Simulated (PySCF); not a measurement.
This PySCF input asks for the NMR shieldings of `[Cl+]1[Al-]([CH]=C)([Br])[Cl+][AlH2-]1`, C$_{2}$H$_{5}$Al$_{2}$BrCl$_{2}$; the geometry comes from GFN2-xTB.

```python
import basis_set_exchange as bse
import numpy as np
from pyscf import gto, dft
from pyscf.prop import nmr

atoms = """
C    -0.494015   -0.324505    2.093984
C    -0.993137    0.767593    1.512033
Al   -0.568788    1.163671   -0.370853
Br   -1.284495    2.931946   -1.563991
Cl    1.638434    0.866696   -0.602137
Al    1.297563   -1.124832   -1.420657
Cl   -0.846744   -0.742496   -1.507671
H    -0.688315   -0.595925    3.122546
H     0.147356   -1.010536    1.544711
H    -1.626348    1.402198    2.130462
H     1.584890   -2.181409   -0.335417
H     1.834797   -1.153088   -2.864317
"""
names = dict.fromkeys(["C", "Al", "Br", "Cl", "H"], "pcSseg-1")
basis = {el: gto.basis.parse(bse.get_basis(n, elements=[el], fmt="nwchem")) for el, n in names.items()}
mol = gto.M(atom=atoms, basis=basis, charge=0, verbose=0)
mf = dft.RKS(mol, xc="PBE0")
mf.grids.level = 2
mf.grids.alignment = dft.numint.BLKSIZE   # the property module wants whole blocks of grid points
mf.conv_tol = 1e-9
mf.kernel()

calc = nmr.RKS(mf)   # GIAO
C = mf.mo_coeff
Co = C[:, mf.mo_occ > 0]
resp = mf.gen_response(singlet=True, hermi=2)
def vind(x):   # induced exchange potential for any number of trial vectors
    d = np.einsum("pi,xij,qj->xpq", C, 2 * x.reshape(-1, C.shape[1], Co.shape[1]), Co, optimize=True)
    return np.einsum("xpq,pi,qj->xij", resp(d - d.transpose(0, 2, 1)), C, Co, optimize=True).ravel()
mo1, _ = nmr.rhf.solve_mo1(calc, with_cphf=vind)
sigma = calc.kernel(mo1)
for i, s in enumerate(sigma):   # ppm
    print("%2d %-2s %9.2f" % (i, mol.atom_pure_symbol(i), np.trace(s) / 3))
```

**Question.** What are the results?

**Answer.** 
```
 0 C      33.94
 1 C      37.21
 2 Al    432.82
 3 Br   2649.53
 4 Cl    886.00
 5 Al    416.65
 6 Cl    885.99
 7 H      24.56
 8 H      25.16
 9 H      25.05
10 H      27.15
11 H      27.17
```

These numbers come from an equivalent density-fitted implementation of the same equations, which agrees with the script to about 0.01 ppm for H and up to a few tenths of a ppm for heavy atoms, so last digits may differ.

Relativistic effects, spin–orbit coupling among them, are left out; they matter for Br and for the light atoms bonded to it.

Size and cost of the density-fitted run: 196 basis functions, 65 s wall time on 1 thread of an Arm Neoverse N1, shared host; peak memory 1 GiB.
